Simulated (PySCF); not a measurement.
Isomers of [C7H10F]+.

All values: PBE0/pcSseg-1 (PySCF) at GFN2-xTB geometries, gas phase, one conformer each.

(1) Rank by the lowest Hirshfeld charge on any atom, lowest value first.
A. `CC(C)(C)c1c[c+]1F`
B. `[CH3:1][C@H:2]1[CH2:3][CH+:4][CH:5]=[C:6]([F:7])[CH2:8]1` (charge +1) with C1–C2–C3–C4 80°, C2–C3–C4–C5 19°, C3–C4–C5–C6 5°, C5–C6–C8–C2 -25°
C. `[CH2:1]=[CH:2][CH2:3][CH+:4]/[CH:5]=[CH:6]\[CH2:7][F:8]` (charge +1) with C1–C2–C3–C4 -93°, C2–C3–C4–C5 -93°, C3–C4–C5–C6 -171°, C5–C6–C7–F8 -174°

(2) Rank by the highest IAO charge on any atom, lowest value first.
A. `[CH3:1][C@H:2]1[CH2:3][CH+:4][CH:5]=[C:6]([F:7])[CH2:8]1` (charge +1) with C1–C2–C3–C4 80°, C2–C3–C4–C5 19°, C3–C4–C5–C6 5°, C5–C6–C8–C2 -25°
B. `[CH2:1]=[C:2]([CH3:3])/[CH:4]=[C:5](/[F:6])[CH+:7][CH3:8]` (charge +1) with C1–C2–C4–C5 179°, C4–C5–C7–C8 -179°
C. `[CH3:1][CH2:2][C@H:3]([F:4])[c:5]1[cH:6][c+:7]1[CH3:8]` (charge +1) with C1–C2–C3–F4 -171°, C2–C3–C5–C6 -58°
D. `[CH2:1]=[CH:2][CH2:3][CH+:4]/[CH:5]=[CH:6]\[CH2:7][F:8]` (charge +1) with C1–C2–C3–C4 -93°, C2–C3–C4–C5 -93°, C3–C4–C5–C6 -171°, C5–C6–C7–F8 -174°
E. `CC(C)(C)C1=C[C+]1F`

(3) Rank by HOMO–LUMO gap, highest first.
A. `[CH2:1]=[CH:2][CH2:3][CH+:4]/[CH:5]=[CH:6]\[CH2:7][F:8]` (charge +1) with C1–C2–C3–C4 -93°, C2–C3–C4–C5 -93°, C3–C4–C5–C6 -171°, C5–C6–C7–F8 -174°
B. `CC(C)(C)c1c[c+]1F`
C. `[CH2:1]=[C:2]([CH3:3])/[CH:4]=[C:5](/[F:6])[CH+:7][CH3:8]` (charge +1) with C1–C2–C4–C5 179°, C4–C5–C7–C8 -179°
D. `[CH3:1][C@H:2]1[CH2:3][CH+:4][CH:5]=[C:6]([F:7])[CH2:8]1` (charge +1) with C1–C2–C3–C4 80°, C2–C3–C4–C5 19°, C3–C4–C5–C6 5°, C5–C6–C8–C2 -25°
E. `[CH3:1][CH2:2][C@H:3]([F:4])[c:5]1[cH:6][c+:7]1[CH3:8]` (charge +1) with C1–C2–C3–F4 -171°, C2–C3–C5–C6 -58°

## Answers

(1) B (-0.111 e), A (-0.100 e), C (-0.087 e).

(2) D (+0.215 e), C (+0.239 e), B (+0.271 e), E (+0.440 e), A (+0.512 e).

(3) B (7.20 eV), E (7.05 eV), D (5.10 eV), A (4.17 eV), C (3.69 eV).

All values together:

```csv
SMILES,HOMO (eV),LUMO (eV),lowest IAO charge (e),highest IAO charge (e),lowest Hirshfeld charge (e),highest Hirshfeld charge (e)
CC[C@H](F)c1c[c+]1C,-13.73,-6.69,-0.459 (C),+0.239 (H),-0.105 (C),+0.154 (C)
C=C(C)/C=C(/F)[CH+]C,-12.48,-8.79,-0.439 (C),+0.271 (C),-0.100 (C),+0.114 (C)
C=C(C)/C=C(\F)[CH+]C,-12.34,-8.68,-0.439 (C),+0.272 (C),-0.110 (C),+0.116 (C)
C[C@H]1C[CH+]C=C(F)C1,-13.69,-8.59,-0.430 (C),+0.512 (C),-0.111 (C),+0.257 (C)
CC(C)(C)c1c[c+]1F,-14.08,-6.89,-0.421 (C),+0.440 (C),-0.100 (C),+0.223 (C)
C=CC[CH+]/C=C\CF,-12.31,-8.14,-0.294 (F),+0.215 (H),-0.087 (F),+0.108 (H)
```

Conformers: `[CH3:1][CH2:2][C@H:3]([F:4])[c:5]1[cH:6][c+:7]1[CH3:8]` (charge +1) with C1–C2–C3–F4 -171°, C2–C3–C5–C6 -58°; `[CH2:1]=[C:2]([CH3:3])/[CH:4]=[C:5](/[F:6])[CH+:7][CH3:8]` (charge +1) with C1–C2–C4–C5 179°, C4–C5–C7–C8 -179°; `[CH2:1]=[C:2]([CH3:3])/[CH:4]=[C:5](\[F:6])[CH+:7][CH3:8]` (charge +1) with C1–C2–C4–C5 178°, C4–C5–C7–C8 179°; `[CH3:1][C@H:2]1[CH2:3][CH+:4][CH:5]=[C:6]([F:7])[CH2:8]1` (charge +1) with C1–C2–C3–C4 80°, C2–C3–C4–C5 19°, C3–C4–C5–C6 5°, C5–C6–C8–C2 -25°; `[CH2:1]=[CH:2][CH2:3][CH+:4]/[CH:5]=[CH:6]\[CH2:7][F:8]` (charge +1) with C1–C2–C3–C4 -93°, C2–C3–C4–C5 -93°, C3–C4–C5–C6 -171°, C5–C6–C7–F8 -174°.

Time and hardware: 6 timed runs behind this (PBE0/pcSseg-1 NMR shielding; inputs of 18 atoms) took 26 to 49 s of wall time each (median 40 s), on one thread of various Arm Neoverse and Intel Xeon processors (where recorded). Some hosts were shared with other jobs.
